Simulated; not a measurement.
Reactions of C2H4BrF (`CC(F)Br`).

Calculated with an electronic-structure code (gas phase, PBE0-D4/def2-TZVP geometries, no zero-point term in ΔE). CCSD(T)/CBS adds triple-zeta CCSD(T) − MP2 to the extrapolated MP2 energy (def2 sets, frozen cores). This one scheme is used for every species. Functionals use def2-TZVPP. B3LYP here is the variant with VWN-RPA as its local correlation; programs differ in this. For Br outer-core shells are correlated without core-valence functions, which leaves a few kJ/mol of doubt a bond. Scalar relativity is left out up to krypton. One conformer a species, not always the lowest.

```
                                                     reaction  ωB97M-V (kcal/mol)  B3LYP-D4 (kcal/mol)  PBE0-D4 (kcal/mol)  HF/CBS(def2) (kcal/mol)  CCSD(T)/CBS(def2) (kcal/mol)
                           `CC(F)Br` + HCl → `CC(Cl)Br` + H–F                 0.2                  0.3                -0.7                      3.6                          -2.9
              `CC(F)Br` + `NC[SiH2]O` → `CO[SiH2]CN` + `FCBr`                19.4                 17.4                19.2                     16.0                          20.2
`CC(F)Br` + `O[SiH2][SiH](O)F` → `CO[SiH2][SiH](O)F` + `FCBr`                19.0                 17.1                18.7                     14.6                          19.5
                         `CC(F)Br` + `CCl` → `CC(F)CCl` + HBr                -5.8                 -4.5                -5.1                     -5.7                          -6.0
                                `CC(F)Br` + H₂ → `FCBr` + CH₄               -10.7                -11.5               -11.0                    -15.4                         -10.3
```

Largest T1 diagnostic: 0.012, for `O[SiH2][SiH](O)F`.

Wall-clock times of runs on species here (2 to 14 atoms): PBE0-D4/def2-TZVPP single point (14 runs), 0.05 to 4.4 s each on 2 to 4 threads, plus one NVIDIA H100 GPU for one of the runs; PBE0-D4/def2-TZVP vibrational analysis (11 runs), 0.15 s to 2.5 min each on 2 to 4 threads. They ran on various AMD EPYC and Arm Neoverse processors (where recorded). Some hosts and some GPUs were shared, and the program was a development build.
